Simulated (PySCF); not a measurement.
CHCl₃, charge +1, doublet, geometry from GFN2-xTB (a state made from the parent by changing its charge; the spin is typed, not shown lowest).

Here is a job for PySCF.
```python
from pyscf import gto, scf, mp

mol = gto.Mole()
mol.atom = '''
    Cl   -0.798098    1.519309   -0.073724
    C     0.004886    0.003069    0.362168
    Cl   -0.918535   -1.450788   -0.046935
    Cl    1.713734   -0.070341   -0.094142
    H     0.019948    0.012528    1.478617
'''
mol.basis = 'cc-pvdz'
mol.charge = 1
mol.spin = 1
mol.verbose = 4
mol.build()

mf = scf.UHF(mol)
mf.kernel()

pt = mp.MP2(mf, frozen=16)
pt.kernel()
print('E(MP2) = %.10f' % pt.e_tot)
```

### Question
Predict the nuclear repulsion energy from PySCF with MP2/cc-pVDZ.

### Answer
260.3232 Eh

### Question
Give the SCF-reference Mulliken (on the basis functions themselves) charges in atom order at the level MP2/cc-pVDZ.

### Answer
Cl1 0.29, C2 -0.21, Cl3 0.29, Cl4 0.29, H5 0.33

### Question
What MP2 correlation energy does MP2/cc-pVDZ give?

### Answer
-0.5638 Eh

### Question
Give the number of basis functions at the level MP2/cc-pVDZ.

### Answer
73

These values belong to the state on which the SCF converged, which isn't shown to be the lowest.
